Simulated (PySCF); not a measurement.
Species: C₂H₈O₃Si₂.
Geometry (GFN2-xTB, Å), atoms numbered from 1 in this order:
```xyz
15
C2H8O3Si2 angstrom
O     -0.1414   -1.2988    0.3397
C     -0.8837   -0.5526   -0.2485
Si    -2.7259   -0.2102    0.1433
O     -0.4946    0.1889   -1.2963
C      0.8656    0.0773   -1.6881
O      1.7084    0.7831   -0.8848
Si     2.1485    0.4878    0.6672
H     -3.1392   -1.1672    1.1651
H     -2.8101    1.1676    0.6236
H     -3.4674   -0.3707   -1.1053
H      0.9089    0.4939   -2.7004
H      1.1324   -0.9907   -1.7005
H      1.0678    0.8054    1.6003
H      2.6115   -0.8843    0.8381
H      3.2148    1.4786    0.7191
```

Method: PySCF 2.14.0, density-fitted response routines, TDDFT B3LYP/def2-SVPD, vertical, gas phase, core orbitals frozen in the response.

Transition dipole moments from the ground state, in atomic units and in the frame of the coordinates above (overall signs are arbitrary), for the states with f of 0.002 or more among the lowest 8:

```json
{"state": "S1", "E (hartree)": "0.1829", "μx": "0.011", "μy": "-0.112", "μz": "-0.092"}
{"state": "S3", "E (hartree)": "0.2378", "μx": "0.099", "μy": "0.069", "μz": "-0.192"}
{"state": "S5", "E (hartree)": "0.2658", "μx": "0.574", "μy": "-0.031", "μz": "0.033"}
{"state": "S6", "E (hartree)": "0.2717", "μx": "-0.127", "μy": "-0.047", "μz": "0.139"}
{"state": "S7", "E (hartree)": "0.2738", "μx": "0.573", "μy": "0.023", "μz": "-0.196"}
{"state": "S8", "E (hartree)": "0.2769", "μx": "-0.263", "μy": "0.103", "μz": "-0.030"}
```

Problem. What oscillator strength does each state have?

Solution. f = (2/3) ΔE |μ|² with ΔE in hartree (27.2114 eV).

```tsv
state	|μ|² (au)	|μ| (D)	f
S1	0.021	0.37	0.003
S3	0.052	0.58	0.008
S5	0.332	1.46	0.059
S6	0.038	0.49	0.007
S7	0.367	1.54	0.067
S8	0.081	0.72	0.015
```

Problem. Which bond between heavy atoms lies closest to the direction of the S7 transition dipole?

Solution. O4–C5, at 7° from it; next C2–Si3 at 14°.

Problem. What angle do the transition dipoles of S5 and S8 make?

Solution. |cos θ| = |μa·μb| / (|μa| |μb|) = 0.95, so θ ≈ 18° (taken between 0 and 90°, since the signs are arbitrary).

Problem. How is the summed strength of these states shared among x, y and z?

Solution. (2/3) Σ ΔE μα² gives 0.136 for x, 0.005 for y and 0.018 for z, 0.158 in all.

Problem. What peak molar absorption coefficient would the strongest computed level give as a lone Gaussian band 0.5 eV wide at half height?

Solution. ε(max) = 2.175×10⁸ f / FWHM, with the width in cm⁻¹. S7: 2.175×10⁸ × 0.0670 / 4033 ≈ 3600 L mol⁻¹ cm⁻¹.

One conformer stands for the species.

The TDDFT B3LYP/def2-SVPD run behind this (15 atoms in its input) took 74 s (wall time) on one thread of Arm Neoverse N1, with a peak memory of 0.87 GiB. The host was shared, so the time is rough.
